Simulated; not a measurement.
Species: Bh I. Configuration: [Rn] 5f14 6d5 7s2.

Calculated with a radial shooting solver on a logarithmic mesh with Libxc functionals: scalar-relativistic Kohn-Sham, PW91, spin-unpolarised, spherical densities, finite nucleus; Fermi nuclear charge, rms radius 5.97 fm (estimated from 0.836 A^(1/3) + 0.57 fm).

Energy parts (eV):
part                       energy
total                 -1128800.63
kinetic                1439643.04
electron-nucleus      -2959631.72
Hartree                 408276.43
exchange-correlation    -17088.38

Orbitals (lengths in bohr, moments of r in powers of bohr; r(max) is where P^2 peaks):
orbital  occ.  eigenvalue (eV)   <1/r>      <r^2>    r(max)      <r>
1s          2        -169874.8   166.8  0.0001649  0.005940  0.01069
2s          2        -33819.16   39.42   0.002412   0.03748  0.04483
2p          6        -26213.40   29.47   0.002397   0.03389  0.04411
3s          2        -8940.485   14.21    0.01559    0.1077   0.1165
3p          6        -6895.897   11.50    0.01808    0.1147   0.1247
3d         10        -5528.945   10.43    0.01533   0.09467   0.1146
4s          2        -2480.513   6.229    0.06995    0.2386   0.2489
4p          6        -1817.419   5.191    0.08630    0.2632   0.2757
4d         10        -1296.614   4.662    0.09306    0.2657   0.2847
4f         14        -794.5758   4.313    0.08546    0.2250   0.2720
5s          2        -607.9831   2.927     0.2756    0.4789   0.4965
5p          6        -390.5996   2.433     0.3640    0.5430   0.5696
5d         10        -205.6706   2.064     0.4774    0.6001   0.6489
6s          2         -97.5577   1.282      1.235    0.9747    1.052
6p          6         -43.8021  0.9793      1.992     1.188    1.331
5f         14         -36.2627   1.575     0.8141    0.6858   0.8302
7s          2          -7.3385  0.4382      9.440     2.436    2.882
6d          5          -4.4842  0.5902      5.874     1.661    2.212

The highest occupied level is 6d at -4.484 eV. The electron density at the nucleus is 2.567e+07 e/bohr^3 (large components only).

Time and hardware: the run behind this needed 0.15 s of wall time on one thread (processor not recorded).
